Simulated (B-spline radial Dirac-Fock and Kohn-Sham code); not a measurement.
Calculated with a radial atomic solver, using independent-particle rates on relativistic LDA orbitals of the hole state (multipoles up to L = 3, Coulomb Auger matrix elements, transition energies from Dirac-Fock). Free neutral atoms.

Q: Order these holes by fluorescence yield, smallest first.
A. La L2 (2p1/2)
B. Au M4 (3d3/2)
C. Tm M4 (3d3/2)
D. I M4 (3d3/2)
E. Re L3 (2p3/2)

A: D (0.000418), C (0.00827), B (0.0261), A (0.110), E (0.270).

Q: Order these holes by fluorescence yield, smallest first.
A. Fl M4 (3d3/2)
B. Mn L3 (2p3/2)
C. Mo M4 (3d3/2)
D. Eu K (1s)
E. Sr M5 (3d5/2)

A: E (0.000201), C (0.000264), B (0.00402), A (0.104), D (0.933).
